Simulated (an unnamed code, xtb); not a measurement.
One start, two levels: Cl4HSi2 (intended: SMILES Cl[SiH][Si](Cl)(Cl)Cl), torsions set: Cl1-Si2-Si3-Cl4 = 120 deg.

```xyz
7

Cl     0.9693     1.6375    -2.0784
Si    -0.4752     0.4713    -1.2897
Si     0.1086    -0.5470     0.6887
Cl    -0.9676    -0.1857     2.3819
Cl     2.0361    -0.0996     1.1623
Cl     0.0255    -2.5553     0.3699
H     -1.6967     1.2786    -1.2349
```
Charge 0, spin multiplicity 2.

With GFN2-xTB (xtb) the first stationary point (minimum) lies 0.97 kcal/mol below the start; the intended bonds are there; point group C1.

Q: What does PBE0/def2-TZVP, unrestricted in the unnamed code give from the same start?

A: The same connectivity: the first stationary point (minimum) lies 3.07 kcal/mol below the start; the intended bonds are there; point group C1.
Distances (Å): Cl1–Si2 2.051, Si2–Si3 2.332, Si2–H7 1.489, Si3–Cl4 2.043, Si3–Cl5 2.042, Si3–Cl6 2.037; angles (°): Cl1–Si2–Si3 110.5, Cl1–Si2–H7 108.7, Si3–Si2–H7 112.0, Si2–Si3–Cl4 107.2, Si2–Si3–Cl5 113.6, Si2–Si3–Cl6 109.9, Cl4–Si3–Cl5 108.6, Cl4–Si3–Cl6 109.2, Cl5–Si3–Cl6 108.2. GFN2-xTB: This xTB method has no spin polarisation; the multiplicity only sets the occupations.
PBE0: <S²> = 0.75. Bonds are judged by distance (1.2 times the sum of covalent radii, 1.32 for bridging hydrogen, 1.5 where pieces are held stiffly; atoms across a flat four-ring of two O, N, S or halogen bridges, and doubly bridged s-block atoms, are not joined).
